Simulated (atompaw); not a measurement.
Cutoff test, arsenic, PAW (atompaw)

atompaw 4.2.0.5 input, output lines left out:

```
As 33
GGA-PBE scalarrelativistic loggrid 1500 logderivrange -5 5 251
4 4 3 0 0 0
4 1 3
0 0 0
c
c
c
v
c
c
v
v
2
1.90 1.80 1.90 1.80
y
-0.15
n
y
0.55
n
y
-2.4
n
custom rrkj vanderbiltortho besselshape
bessel
1.90
1.90
1.90
1.90
0.90
0.90
```

The pseudo-atom Hamiltonian at the reference potential is diagonalised in spherical Bessel functions j_l(qr) that vanish at 20 bohr, with q² up to the cutoff. All-electron valence levels (Ry): 4s -1.0653, 4p -0.3818, 3d -2.9874.

Question: How do the lowest levels (Ry) of each channel move with the cutoff, and are there ghosts?

Answer:

| cutoff (Ry) | s #1 | s #2 | p #1 | p #2 | d #1 | d #2 | f #1 | f #2 | Σ f·Δε (mRy) |
| --- | --- | --- | --- | --- | --- | --- | --- | --- | --- |
| 8 | -1.0651 | -0.0346 | -0.3778 | 0.0259 | 0.0585 | 0.1298 | 0.1125 | 0.2382 | 30471.5 |
| 18 | -1.0653 | -0.0347 | -0.3817 | 0.0257 | 0.0528 | 0.1090 | 0.1125 | 0.2382 | 30402.5 |
| 35 | -1.0653 | -0.0347 | -0.3819 | 0.0257 | -0.2633 | 0.0649 | 0.1125 | 0.2382 | 27241.2 |
| 55 | -1.0654 | -0.0347 | -0.3819 | 0.0257 | -1.7544 | 0.0614 | 0.1125 | 0.2382 | 12330.4 |
| 90 | -1.0654 | -0.0347 | -0.3819 | 0.0257 | -2.8694 | 0.0607 | 0.1125 | 0.2382 | 1180.1 |
| 140 | -1.0654 | -0.0347 | -0.3819 | 0.0257 | -2.9851 | 0.0606 | 0.1125 | 0.2382 | 23.6 |
| 230 | -1.0654 | -0.0347 | -0.3819 | 0.0257 | -2.9872 | 0.0606 | 0.1125 | 0.2382 | 2.0 |
| 400 | -1.0654 | -0.0347 | -0.3819 | 0.0257 | -2.9874 | 0.0606 | 0.1125 | 0.2382 | 0.0 |

Result: no extra level below or beside the all-electron valence levels (s, p, d, f tested); 10 mRy is reached at 200 Ry and 1 mRy at 300 Ry.

Run time: the atompaw run behind this needed 6.1 s of wall time on one thread (processor not recorded).
